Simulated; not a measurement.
A set of 12 reactions (ligand exchange), with CCSD(T)/CBS values in kJ/mol:

```tsv
reaction	ΔE
`[NH2][Sc]([OH])[O][SiH3]` + `[OH][In]([Cl])[Cl]` → `[SiH3][O][In]([Cl])[Cl]` + `[NH2][Sc]([OH])[OH]`	14.0
`CC[NH][GeH3]` + `OC(F)(F)F` → `FC(F)(F)[O][GeH3]` + `CCN`	-32.2
`[SiH3]CC[SiH3]` + `[OH][GeH2][F]` → `[F][GeH2][O][SiH3]` + `CC[SiH3]`	-107.4
`CO[SiH](F)S[SiH2]F` + `O[SiH2]O` → `O[SiH2]O[SiH2]F` + `CO[SiH](F)S`	-55.7
`CC(=O)OBF` + `N[SiH3]` → `FBN[SiH3]` + `CC(=O)O`	-20.0
`FCB(Cl)O[SiH3]` + `C=C(O)Cl` → `C=C(Cl)O[SiH3]` + `OB(Cl)CF`	12.2
`N[SiH]` + H–F → `F[SiH]` + NH₃	-35.8
`CNBF` + `C=N` → `C=NBF` + CH₃NH₂	56.7
`B[NH][GeH3]` + `[SiH3]C[AsH2]` → `B[AsH]C[SiH3]` + `[NH2][GeH3]`	121.7
`BC#CC` + H₂Te → `B[TeH]` + `C#CC`	-23.6
`S[CH2][GeH2][Cl]` + `N=CS` → `S/C=[N]/[GeH2][Cl]` + CH₃SH	-17.6
`FC[O][SnH3]` + `[SiH3]S` → `[SiH3][S][SnH3]` + `OCF`	-45.8
```

Computed with an electronic-structure code on PBE0-D4/def2-TZVP structures; ΔE is electronic, products minus reactants. CBS: MP2 limit from def2 TZ/QZ plus the TZ coupled-cluster correction, frozen cores. Small cases extrapolate CCSD(T) itself. Functionals use def2-TZVPP. B3LYP here is the variant with VWN-RPA as its local correlation; programs differ in this. Elements past krypton have def2 core potentials. For As, Ge, In, Sc, Sn, Te outer-core shells are correlated without core-valence functions, which leaves a few kJ/mol of doubt a bond. Scalar relativity is left out up to krypton. One conformer a species, not always the lowest.

Task: Give the mean, mean absolute and largest difference (level minus CCSD(T)/CBS, kJ/mol) for: PBE0-D4, ωB97X-V, B2PLYP, r2SCAN, PBE0, B3LYP, HF/def2-TZVPP, MP2/def2-TZVPP, SCS-MP2/def2-TZVPP, CCSD/def2-TZVPP, CCSD(T)/def2-TZVPP, HF/CBS(def2), MP2/CBS(def2), CCSD/CBS(def2). (Best estimate.)

Result: the program gave:
```tsv
level	mean	mean absolute	largest
PBE0-D4	1.4	5.2	12.2
ωB97X-V	0.5	3.1	10.1
B2PLYP	-0.7	5.0	10.4
r2SCAN	0.4	4.1	12.0
PBE0	1.1	4.6	9.4
B3LYP	-0.6	7.0	16.9
HF/def2-TZVPP	-3.5	12.1	-28.1
MP2/def2-TZVPP	-0.3	1.7	-5.1
SCS-MP2/def2-TZVPP	-0.7	3.4	-7.1
CCSD/def2-TZVPP	-0.2	3.1	-8.6
CCSD(T)/def2-TZVPP	0.3	1.7	-3.6
HF/CBS(def2)	-4.0	13.1	-30.8
MP2/CBS(def2)	-0.5	2.2	-5.4
CCSD/CBS(def2)	-0.5	1.7	-5.0
```

The largest T1 diagnostic in the set is 0.016, for `[NH2][Sc]([OH])[OH]` (customary mark 0.02).

CCSD(T)/CBS is a level of theory with its own doubt, and the functionals carry their triple-zeta basis error, so these figures describe this set and don't rank the functionals.

Wall times of runs on species here (2 to 14 atoms): PBE0-D4/def2-TZVPP single point (48 runs), 0.15 to 5.5 s each on 2 to 4 threads, plus one NVIDIA H100 GPU for 2 of the runs; wB97X-V/def2-TZVPP single point (48 runs), 0.4 to 13 s each on 2 to 4 threads, plus one NVIDIA H100 GPU for 2 of the runs; CCSD(T)/def2-TZVPP single point (48 runs), 0.25 s to 6.7 min each on 2 to 4 threads, plus one NVIDIA H100 GPU for 5 of the runs; PBE0-D4/def2-TZVP vibrational analysis (42 runs), 1.2 s to 3.5 min each on 2 to 4 threads, plus one NVIDIA H100 GPU for 2 of the runs. They ran on various AMD EPYC, Arm Neoverse and Intel Xeon processors (where recorded). Some hosts and some GPUs were shared, so the times are rough. The program was a development build.
